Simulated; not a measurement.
Values are calculated unless marked as measured or tabulated.
V V, 19 electrons, occupied as [Ar] 3d0.75 4d0.25 (fractional occupations, a model configuration).

Level of theory: non-relativistic Kohn-Sham, BLYP, spin-unpolarised, spherical densities, point nucleus (a radial shooting solver on a logarithmic mesh with Libxc functionals).

Energy parts (eV):
part                      energy
total                 -25578.370
kinetic                25559.235
electron-nucleus      -59526.753
Hartree                 9571.635
exchange-correlation   -1182.487

Orbitals (lengths in bohr, moments of r in powers of bohr; r(max) is where P^2 peaks; r(90%) holds 90 % of the orbital's charge):
orbital  occ.  eigenvalue (eV)  r(90%)   r(max)
1s          2        -5386.659   0.119  0.04410
2s          2        -655.7239   0.482   0.2582
2p          6        -562.6494   0.452   0.2091
3s          2        -124.5668    1.37   0.8140
3p          6         -98.6966    1.47   0.8277
3d       0.75         -57.8798    1.73   0.8065
4d       0.25         -23.7771    4.52    2.853

The highest occupied level is 4d at -23.777 eV. Summed over all electrons, <r^2> = 13.03 bohr^2, which gives a Langevin (diamagnetic) susceptibility term of -10.3 x 10^-6 cm^3/mol.

The run behind this needed 0.06 s of wall time on one thread of Arm Neoverse V2. The host was shared, so the time is rough.
